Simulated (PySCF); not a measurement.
Polarisability and C₆ of Rn⁺ (radon, charge +1)

[Xe] 4f14 5d10 6s2 6p5, 2P determinant. Calculation: PySCF 2.14, in aug-cc-pV5Z-PP with ECP60MDF; a scalar-relativistic core potential. Coupled (time-dependent) response in atomic units; α is the mean over directions.

```csv
method,mean α (bohr³),"α xx, yy, zz",C₆ (like pair),S(−4)
BP86,22.52,"21.10, 23.22, 23.22",228.4,80.12
```

S(−4) is the Cauchy moment in α(ω) = α(0) + S(−4) ω² + …

Spin-orbit coupling is absent.

α(iu) at BP86:

```json
{"u (hartree)": "0", "α(iu) (bohr³)": "22.52"}
{"u (hartree)": "0.0500", "α(iu) (bohr³)": "22.32"}
{"u (hartree)": "0.100", "α(iu) (bohr³)": "21.75"}
{"u (hartree)": "0.200", "α(iu) (bohr³)": "19.79"}
{"u (hartree)": "0.300", "α(iu) (bohr³)": "17.32"}
{"u (hartree)": "0.500", "α(iu) (bohr³)": "12.70"}
{"u (hartree)": "0.750", "α(iu) (bohr³)": "8.732"}
{"u (hartree)": "1.00", "α(iu) (bohr³)": "6.323"}
{"u (hartree)": "1.50", "α(iu) (bohr³)": "3.825"}
{"u (hartree)": "2.00", "α(iu) (bohr³)": "2.630"}
{"u (hartree)": "3.00", "α(iu) (bohr³)": "1.515"}
{"u (hartree)": "5.00", "α(iu) (bohr³)": "0.7061"}
```

A single London oscillator, α(iu) = α/(1 + u²/ω²), gives C₆ = (3/4) ω α². Matching the computed C₆ needs ω = 4 × 228.4 / (3 × 22.52²) = 0.600 hartree.

For an ion, C₆ is the dispersion term alone; charge-induced terms of lower order in 1/R come first.

The components differ because the open shell of this determinant is not spherical; for a pure term their mean is the scalar polarisability.

Energies and moments cover only the electrons outside the core potential. Spin-orbit coupling, absent here, splits the open shell strongly.

Timing: the PySCF run behind this took 62 s of wall time on one thread of Arm Neoverse V2. The host was shared with other jobs, which can slow a run. Work shared with other runs, such as the integrals, isn't counted.
